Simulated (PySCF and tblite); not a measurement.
The numbers below are computed, except where a source is named.
System: 2-ethylbutanoic acid, C6H12O2, numbered as in [CH3:1][CH2:2][CH:3]([CH2:4][CH3:5])[C:6](=[O:7])[OH:8].

Motion: shift of H on O8 from O8 to O7. GFN2-xTB gives an electronic barrier of 33.7 kcal/mol and a reaction energy of 0.4 kcal/mol.

Tunnelling of the moving H, left out here, will speed the real process. In real samples such hydrogens mostly exchange between molecules or through solvent, far faster than by this path.

**Question.** What does PBE0/pcSseg-1 + D3(BJ) give on PBE0-D3(BJ)/def2-SVP geometries?

**Answer.** A barrier of 32.0 kcal/mol, 1.6 below the tight-binding barrier (from unrounded values), a reaction energy of 0.4 kcal/mol and, with GFN2-xTB thermal terms, ΔG‡(298 K) = 28.8 kcal/mol and k = 4.6×10⁻⁹ s⁻¹ (1 equivalent path).

**Question.** And the level of the geometries itself, PBE0-D3(BJ)/def2-SVP?

**Answer.** 32.1 kcal/mol.

Programs: tblite and PySCF.

Run time: the calculation behind this (20 atoms in its input) took 9.2 min of wall time on one thread of Intel Xeon Platinum 8375C, with a peak memory of 0.9 GiB. The host was shared with other jobs, which can slow a run.
